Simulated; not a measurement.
Valence configurations of the fermium ion Fm+ (all share [Rn]). Calculated with a radial shooting solver on a logarithmic mesh with Libxc functionals: Dirac Kohn-Sham, LDA (Slater exchange, Perdew-Wang correlation), spin-unpolarised, spherical densities, finite nucleus; open shells fill j = l - 1/2 first; Fermi nuclear charge, rms radius 5.89 fm (estimated from 0.836 A^(1/3) + 0.57 fm). Energies are relative to 5f12 7s1; eigenvalues in eV.

5f12 7s1: E (eV) 0.000; e(5f5/2) -12.907; e(5f7/2) -10.946; e(7s1/2) -9.870
5f11 7s2: E (eV) 3.148; e(5f5/2) -18.719; e(5f7/2) -16.650; e(7s1/2) -11.308
5f11 7s1 7p1: E (eV) 7.295; e(5f5/2) -19.840; e(5f7/2) -17.768; e(7p1/2) -7.763; e(7s1/2) -11.958
5f12 7p1: E (eV) 3.682; e(5f5/2) -14.078; e(5f7/2) -12.113; e(7p1/2) -6.857
5f11 7p2: E (eV) 11.542; e(5f5/2) -20.913; e(5f7/2) -18.838; e(7p1/2) -8.258
5f11.5 7s1.5: E (eV) 1.040; e(5f5/2) -15.734; e(5f7/2) -13.719; e(7s1/2) -10.601
5f13: E (eV) 0.690; e(5f5/2) -7.890; e(5f7/2) -6.035
5f11.5 7p1.5: E (eV) 6.946; e(5f5/2) -17.434; e(5f7/2) -15.414; e(7p1/2) -7.582
5f11 6d1 7s1: E (eV) 5.418; e(5f5/2) -17.193; e(5f7/2) -15.130; e(6d3/2) -8.250; e(7s1/2) -10.667
5f12 6d0.5 7s0.5: E (eV) 1.483; e(5f5/2) -12.314; e(5f7/2) -10.355; e(6d3/2) -6.580; e(7s1/2) -9.589

NIST lists [Rn] 5f12 7s1 as the ground configuration; this level of theory agrees among the configurations tried. The energies are those of spherical spin-averaged densities, not of single terms.

Time and hardware: 10 timed runs behind this took 0.19 to 0.21 s of wall time each (median 0.2 s), on one thread (processor not recorded).
